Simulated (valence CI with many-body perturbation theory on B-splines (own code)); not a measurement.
Values are calculated unless marked as measured or tabulated.
# Energy levels of Mc⁸²⁺

Level of theory: relativistic CI+MBPT: five valence electrons over a frozen Dirac-Fock core [Ar] 3d10, a basis of 11 s, 11 p, 10 d, 8 f, 5 g, 2 h functions for each j, with the one-electron correlation potential Σ1 (screened to all orders), the two-electron term Σ2, the three-electron term Σ3, Breit, model QED; selected single and double excitations, second order for the rest, scaled by the run's own slope (own B-spline code, finite nucleus).

The last digits are not significant, and no measured levels were compared; by estimate large intervals hold to a few tenths of a per cent, small ones and those within an open d or f shell to about a per cent. Among the levels kept, up to 2300 cm⁻¹ of a level comes from second order outside the variational space, and about a tenth of that is noise between levels of different J, which matters for small intervals. The start configuration was taken from a lighter ion of the sequence.

Levels 91 to 135 of 172, with energies above the lowest level, (4s^2 4p1/2^2 4p3/2) J=3/2. "Leading %" is the weight of the configuration and term that name the level; weights of strongly mixed levels are sums over their largest components and can fall short. In the jj column 3d3/2^4 stands for four electrons in 3d with j = 3/2.

```
No.  Configuration  Term     J  E (eV)  Leading %    Second component                      Leading jj
 91        4s4p³4f    ²F   5/2  2196.6         34     13 % 4s4p³4f ⁴F   4s 4p1/2^2 4p3/2 4f5/2 (87 %)
 92        4s4p³4f    ²D   3/2  2203.9         35     28 % 4s4p³4f ⁴F   4s 4p1/2^2 4p3/2 4f5/2 (91 %)
 93        4s4p³4f    ²G   7/2  2209.5         21     15 % 4s4p³4f ⁴H   4s 4p1/2^2 4p3/2 4f5/2 (72 %)
 94       4s²4p²5p   ²P°   1/2  2211.4         48   37 % 4s²4p²5p ⁴D°      4s^2 4p1/2^2 5p1/2 (100 %)
 95         4s²4p³   ²P°   3/2  2233.2         50     28 % 4s²4p³ ²D°             4s^2 4p3/2^3 (99 %)
 96        4s4p³4f    ⁴G  11/2  2234.0         52     24 % 4s4p³4f ⁶F   4s 4p1/2^2 4p3/2 4f7/2 (99 %)
 97        4s4p³4f    ⁴F   7/2  2239.3         28     16 % 4s4p³4f ²F   4s 4p1/2^2 4p3/2 4f7/2 (97 %)
 98        4s4p³4f    ⁴F   9/2  2239.6         42     18 % 4s4p³4f ²G   4s 4p1/2^2 4p3/2 4f7/2 (92 %)
 99        4s4p³4f    ²F   5/2  2246.4         32     18 % 4s4p³4f ⁴F   4s 4p1/2^2 4p3/2 4f7/2 (96 %)
100      4s²4p4d4f    ⁴I   9/2  2246.6         59   30 % 4s²4p4d4f ²H   4s^2 4p1/2 4d3/2 4f5/2 (99 %)
101        4s4p³4f    ²D   3/2  2257.3         45     22 % 4s4p³4f ⁴F   4s 4p1/2^2 4p3/2 4f7/2 (96 %)
102      4s²4p4d4f    ⁴G   5/2  2263.6         40   35 % 4s²4p4d4f ²F   4s^2 4p1/2 4d3/2 4f5/2 (98 %)
103        4s4p³4f    ²F   7/2  2263.9         37     10 % 4s4p³4f ⁴F   4s 4p1/2^2 4p3/2 4f7/2 (90 %)
104        4s4p³4f    ²G   9/2  2264.5         37     20 % 4s4p³4f ⁴F   4s 4p1/2^2 4p3/2 4f7/2 (95 %)
105      4s²4p4d4f    ⁴H   7/2  2268.4         48   34 % 4s²4p4d4f ²G   4s^2 4p1/2 4d3/2 4f5/2 (98 %)
106        4s4p³4f    ²D   5/2  2270.8         34     14 % 4s4p³4f ²F   4s 4p1/2^2 4p3/2 4f7/2 (94 %)
107      4s²4p4d4f    ²D   3/2  2273.9         40   27 % 4s²4p4d4f ⁴F   4s^2 4p1/2 4d3/2 4f5/2 (98 %)
108      4s²4p4d4f    ²P   1/2  2291.6         42   23 % 4s²4p4d4f ⁴D   4s^2 4p1/2 4d3/2 4f5/2 (99 %)
109      4s²4p4d4f    ²G   7/2  2293.7         39   34 % 4s²4p4d4f ⁴H   4s^2 4p1/2 4d3/2 4f5/2 (94 %)
110      4s²4p4d4f    ²F   5/2  2306.5         40   18 % 4s²4p4d4f ⁴G   4s^2 4p1/2 4d3/2 4f5/2 (95 %)
111      4s²4p4d4f    ²D   3/2  2307.0         42   24 % 4s²4p4d4f ⁴F   4s^2 4p1/2 4d3/2 4f5/2 (95 %)
112      4s²4p4d4f    ²H   9/2  2327.1         27   24 % 4s²4p4d4f ⁴H   4s^2 4p1/2 4d3/2 4f7/2 (98 %)
113      4s²4p4d4f    ⁴G   7/2  2328.7         25   20 % 4s²4p4d4f ⁴F   4s^2 4p1/2 4d3/2 4f7/2 (98 %)
114      4s²4p4d4f    ⁴D   5/2  2333.4         26   24 % 4s²4p4d4f ⁴F   4s^2 4p1/2 4d3/2 4f7/2 (97 %)
115      4s²4p4d4f    ⁴I  11/2  2335.6         32   32 % 4s²4p4d4f ²I   4s^2 4p1/2 4d3/2 4f7/2 (98 %)
116      4s²4p4d4f    ⁴P   3/2  2338.1         30   20 % 4s²4p4d4f ⁴D   4s^2 4p1/2 4d3/2 4f7/2 (98 %)
117       4s4p²4d²    ⁴F   9/2  2361.3         34    12 % 4s4p²4d² ⁶D       4s 4p1/2^2 4d5/2^2 (95 %)
118      4s²4p4d4f    ²F   7/2  2364.2         34   13 % 4s²4p4d4f ⁴G   4s^2 4p1/2 4d3/2 4f7/2 (94 %)
119      4s²4p4d4f    ²G   9/2  2367.5         32   17 % 4s²4p4d4f ⁴H   4s^2 4p1/2 4d3/2 4f7/2 (92 %)
120       4s4p²4d²    ²D   5/2  2370.4         12    10 % 4s4p²4d² ⁴P       4s 4p1/2^2 4d5/2^2 (73 %)
121      4s²4p4d4f    ²D   5/2  2373.5         22   14 % 4s²4p4d4f ⁴D   4s^2 4p1/2 4d3/2 4f7/2 (70 %)
122       4s4p²4d²    ²F   7/2  2383.0         26    10 % 4s4p²4d² ²G       4s 4p1/2^2 4d5/2^2 (96 %)
123       4s4p²4d²    ²D   3/2  2383.4         27    15 % 4s4p²4d² ⁴F       4s 4p1/2^2 4d5/2^2 (97 %)
124       4s4p²4d²    ⁴P   1/2  2392.1         41    20 % 4s4p²4d² ²S       4s 4p1/2^2 4d5/2^2 (97 %)
125          4s4p⁴    ⁴P   3/2  2435.0         80       14 % 4s4p⁴ ²D         4s 4p1/2 4p3/2^3 (96 %)
126          4s4p⁴    ²D   5/2  2452.8         66       31 % 4s4p⁴ ⁴P         4s 4p1/2 4p3/2^3 (97 %)
127      4s4p²4d4f   ⁴H°   7/2  2469.8         44  24 % 4s4p²4d4f ⁶I°  4s 4p1/2^2 4d3/2 4f5/2 (100 %)
128      4s²4p4d4f    ⁴H   9/2  2470.0         31   22 % 4s²4p4d4f ²H   4s^2 4p1/2 4d5/2 4f5/2 (99 %)
129      4s²4p4d4f    ⁴G   7/2  2470.7         28   21 % 4s²4p4d4f ²G   4s^2 4p1/2 4d5/2 4f5/2 (99 %)
130          4s4p⁴    ²P   1/2  2472.2         62       32 % 4s4p⁴ ⁴P         4s 4p1/2 4p3/2^3 (94 %)
131      4s²4p4d4f    ⁴F   5/2  2472.7         32   14 % 4s²4p4d4f ⁴G   4s^2 4p1/2 4d5/2 4f5/2 (98 %)
132          4s4p⁴    ²D   3/2  2473.2         46       42 % 4s4p⁴ ²P         4s 4p1/2 4p3/2^3 (93 %)
133      4s²4p4d4f    ⁴F   3/2  2477.3         32   30 % 4s²4p4d4f ⁴D   4s^2 4p1/2 4d5/2 4f5/2 (98 %)
134      4s4p²4d4f   ⁴F°   3/2  2480.3         40  18 % 4s4p²4d4f ⁶G°   4s 4p1/2^2 4d3/2 4f5/2 (99 %)
135      4s4p²4d4f   ⁴H°   9/2  2480.8         23  12 % 4s4p²4d4f ⁴I°   4s 4p1/2^2 4d3/2 4f5/2 (99 %)
```

Where two levels of one J and parity lie close, their mixing, g and order are uncertain.

The run behind this took 4.6 min on one thread of Arm Neoverse V1. The host was shared with other jobs, which can slow a run.
